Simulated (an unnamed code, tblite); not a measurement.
Cost and result up the ladder for NiCp(allyl) (C₈H₁₀Ni) (19 atoms). Total charge 0; singlet. Geometry: PBE0-D4/def2-SVP.

```xyz
19

Ni   -0.018   -0.145   -0.126
C     1.397    1.159    0.639
C     0.650    0.661    1.763
C    -0.694    1.014    1.574
C    -0.789    1.723    0.327
C     0.520    1.890   -0.205
H     2.471    1.046    0.498
H     1.061    0.087    2.592
H    -1.530    0.765    2.227
H    -1.706    2.126   -0.099
H     0.785    2.416   -1.119
C    -1.339   -1.063   -1.274
C    -0.431   -1.952   -0.652
C     0.943   -1.700   -0.876
H    -1.146   -0.707   -2.293
H    -2.394   -1.085   -0.985
H    -0.758   -2.622    0.152
H     1.288   -1.386   -1.869
H     1.690   -2.225   -0.273
```

The unnamed code on 4 threads of Arm Neoverse N1 on a shared host; xTB runs through tblite. Times are rough, summed over both states, and most runs start from the orbitals of an earlier one. PBE0-D4/def2-TZVP serves as the yardstick here, not as an exact answer. The other state is a doublet.

The xTB rows come from tblite.

Raw xTB energies of ions are shifted by several eV.

```
                         level  functions  wall time  vertical IE (eV)  difference from PBE0-D4/def2-TZVP (eV)
                      GFN2-xTB         51          -             12.24                                    5.32
                      GFN1-xTB         61          -             12.97                                    6.05
PBE-D4/def2-TZVP (with forces)        353       40 s              6.96                                    0.04
           r2SCAN-D4/def2-TZVP        353       77 s              6.86                                   -0.07
             PBE0-D4/def2-TZVP        353    1.8 min              6.92                                    0.00
```

Wall times with 19 atoms in the input: PBE-D4/def2-TZVP single point in the unnamed code (2 runs), 15 to 25 s each on 4 threads; r2SCAN-D4/def2-TZVP single point in the unnamed code (2 runs), 24 to 54 s each on 4 threads; PBE0-D4/def2-TZVP single point in the unnamed code (2 runs), 23 to 85 s each on 4 threads. They ran on Arm Neoverse N1. Each time covers all that its run computed. The machines were shared with other jobs. The unnamed code was a development build.
